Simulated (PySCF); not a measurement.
Nitrogen placed at different ring positions: biphenyl 2N. Isolated molecules, 0 K electronic values unless said otherwise. One relaxed conformer stands for each flexible species; it need not be the lowest. Strings in code marks are SMILES.

The S1 excitation (TDA) from two functionals at the same geometries (B3LYP-D3(BJ)/def2-SVP), both in PySCF: PBE-D3(BJ)/def2-TZVP and TPSSh-D3(BJ)/def2-TZVP. Excitations are Tamm–Dancoff values on a coarser integration grid. The basis has no diffuse functions, so Rydberg states are missing or too high.

| species | PBE-D3(BJ)/def2-TZVP (eV) |
|---|---|
| `c1ccc(-c2ccccc2)cc1` (C–C–C–C torsion 37°) | 4.50 |
| `c1ccc(-c2ccncc2)nc1` (N–C–C–C torsion 1°) | 3.31 |
| `c1c(-c2ccncc2)ccnc1` (C–C–C–C torsion 34°) | 3.49 |
| `c1c(-c2cccnc2)cccn1` (C–C–C–C torsion 37°) | 3.55 |
| `c1(-c2cncnc2)ccccc1` (C–C–C–C torsion 37°) | 3.48 |
| `c1ccc(-c2ncccn2)cc1` (C–C–C–N torsion 180°) | 3.34 |

Q: What does TPSSh-D3(BJ)/def2-TZVP give for each?

A: 
- `c1ccc(-c2ccccc2)cc1` (C–C–C–C torsion 37°): 4.81
- `c1ccc(-c2ccncc2)nc1` (N–C–C–C torsion 1°): 3.96
- `c1c(-c2ccncc2)ccnc1` (C–C–C–C torsion 34°): 4.12
- `c1c(-c2cccnc2)cccn1` (C–C–C–C torsion 37°): 4.20
- `c1(-c2cncnc2)ccccc1` (C–C–C–C torsion 37°): 4.07
- `c1ccc(-c2ncccn2)cc1` (C–C–C–N torsion 180°): 3.88
Over these rows, drawn at random from the members with no instability flagged (it was tested for open shells, ions and some series alone), PBE minus TPSSh-D3(BJ): mean -0.56 eV, from -0.65 eV to -0.31 eV.
